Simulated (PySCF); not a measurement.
Geometry (Å), atoms numbered from 1 in this order:
```xyz
12

O     2.0541    0.2005   -1.2455
C     1.7700   -0.0364   -0.0993
O     2.6976   -0.2379    0.8486
C     0.4049   -0.1481    0.4452
C    -0.6618    0.0314   -0.3295
C    -2.0633   -0.0530    0.1442
Cl   -2.8237    1.5699   -0.0147
H     3.5874   -0.1593    0.4705
H     0.3360   -0.3872    1.4955
H    -0.5155    0.2841   -1.3718
H    -2.6556   -0.7278   -0.4747
H    -2.1289   -0.3371    1.1937
```

Method: geometry: GFN2-xTB, σ from GIAO-PBE0/pcSseg-1, in PySCF 2.14 (fast rotation and ring inversion assumed for equivalent nuclei, single conformer, no solvent model, non-relativistic Hamiltonian).

Question: List the cross peaks expected in HSQC, COSY and HMBC spectra.

Answer: 

HSQC (one-bond C–H):
```tsv
δH	δC
7.42 (H10)	155.3 (C5)
6.06 (H9)	128.6 (C4)
4.28 (H11/H12)	50.4 (C6)
```

COSY cross peaks (H two or three bonds apart, from the bond graph; peaks can be absent where the dihedral angle is near 90°):
```tsv
δH	δH
7.42 (H10)	6.06 (H9)
7.42 (H10)	4.28 (H11/H12)
```

HMBC (two and three bonds, from the bond graph):
```tsv
δH	δC
7.42 (H10)	170.1 (C2), 128.6 (C4), 50.4 (C6)
6.06 (H9)	170.1 (C2), 155.3 (C5), 50.4 (C6)
4.28 (H11/H12)	155.3 (C5), 128.6 (C4)
```

References, each an isolated molecule treated in the same way: 1H (σref 31.72), 13C (σref 186.93) against TMS.

Short H···H contacts in this conformer between protons four or more bonds apart (candidates for NOE cross peaks, intensity ∝ r⁻⁶): H9···H12 2.48 Å.

OH/NH shifts are gas-phase values; hydrogen bonding in solution moves them, usually downfield. Carbons that carry Cl, above all several Cl atoms, come out too deshielded, partly because spin–orbit coupling is missing. Shifts are as computed. Against solution values, carbons near 30 ppm lie about +3 ppm off and those near 130 ppm about +5 ppm; carbons on Cl a further +6 ppm. Of 1211 compounds with measured shifts, 218 miss one by over three times the rms of a fit or turn the order of signals round; such compounds aren't used in these exercises. Hydrogen bonding in solution deshields acid and N–H amide carbonyl carbons by as much as 10 ppm beyond these values.

The PBE0/pcSseg-1 NMR shielding run behind this (12 atoms in its input) took 25 s (wall time) on one thread (processor not recorded).
